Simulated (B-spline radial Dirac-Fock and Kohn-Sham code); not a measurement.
X-ray scattering factor of Er⁵¹⁺

System: erbium as Er⁵¹⁺ in the configuration 1s2 2s2 2p6 3s2 3p5.

Input of the calculation (task.json; shells as n, l, electrons):

```json
{"items": [{
  "Z": 68,
  "q": 51,
  "cfg": [[1, 0, 2], [2, 0, 2], [2, 1, 6], [3, 0, 2], [3, 1, 5]],
  "A": 166,
  "rrms": 5.2516,
  "do": ["scatter"],
  "s": [0.0, 0.09, 0.1, 0.12, 0.15, 0.17, 0.2, 0.24, 0.29, 0.34, 0.4, 0.48, 0.56, 0.67, 0.79, 0.94, 1.11, 1.31, 1.55, 1.84, 2.18, 2.58, 3.05],
  "pz": [0, 0.1, 0.14, 0.21, 0.3, 0.43, 0.61, 0.88, 1.3, 1.8, 2.6, 3.7, 5.4, 7.7, 11.0, 16.0, 23.0, 33.0, 47.0, 68.0, 97.0],
  "hv_scatter": [5000, 8047.8, 17479.3, 50000, 100000, 200000, 500000, 1000000]
}]}
```

Command: `python xray_run.py task.json out`

Model: Dirac-Fock densities. Program: a B-spline atomic structure program. f₀ is the Fourier transform of the spherical electron density, S the Waller-Hartree incoherent function, and s = sin θ/λ. The electron scattering factor follows from the Mott-Bethe formula f_e = 0.023934 Å⁻¹·(Z − f₀)/s².

| s (Å⁻¹) | f₀ | S | f_e (Å) |
| --- | --- | --- | --- |
| 0 | 17.000 | 0.000 | – |
| 0.09 | 16.976 | 0.027 | 150.766 |
| 0.1 | 16.971 | 0.034 | 122.134 |
| 0.12 | 16.958 | 0.048 | 84.836 |
| 0.15 | 16.934 | 0.075 | 54.321 |
| 0.17 | 16.915 | 0.097 | 42.307 |
| 0.2 | 16.883 | 0.133 | 30.586 |
| 0.24 | 16.832 | 0.191 | 21.261 |
| 0.29 | 16.756 | 0.278 | 14.584 |
| 0.34 | 16.666 | 0.379 | 10.628 |
| 0.4 | 16.540 | 0.519 | 7.698 |
| 0.48 | 16.344 | 0.736 | 5.366 |
| 0.56 | 16.118 | 0.984 | 3.960 |
| 0.67 | 15.761 | 1.369 | 2.785 |
| 0.79 | 15.318 | 1.835 | 2.020 |
| 0.94 | 14.701 | 2.466 | 1.444 |
| 1.11 | 13.939 | 3.217 | 1.050 |
| 1.31 | 12.994 | 4.106 | 0.767 |
| 1.55 | 11.850 | 5.132 | 0.559 |
| 1.84 | 10.536 | 6.259 | 0.406 |
| 2.18 | 9.183 | 7.397 | 0.296 |
| 2.58 | 7.910 | 8.501 | 0.216 |
| 3.05 | 6.829 | 9.547 | 0.157 |

f₀ starts at the number of electrons, 17, and has fallen to half at s ≈ 2.39 Å⁻¹. The sum of ⟨r²⟩ over the electrons is 0.3988 bohr². For an ion f_e diverges as s goes to zero, because of the net charge.
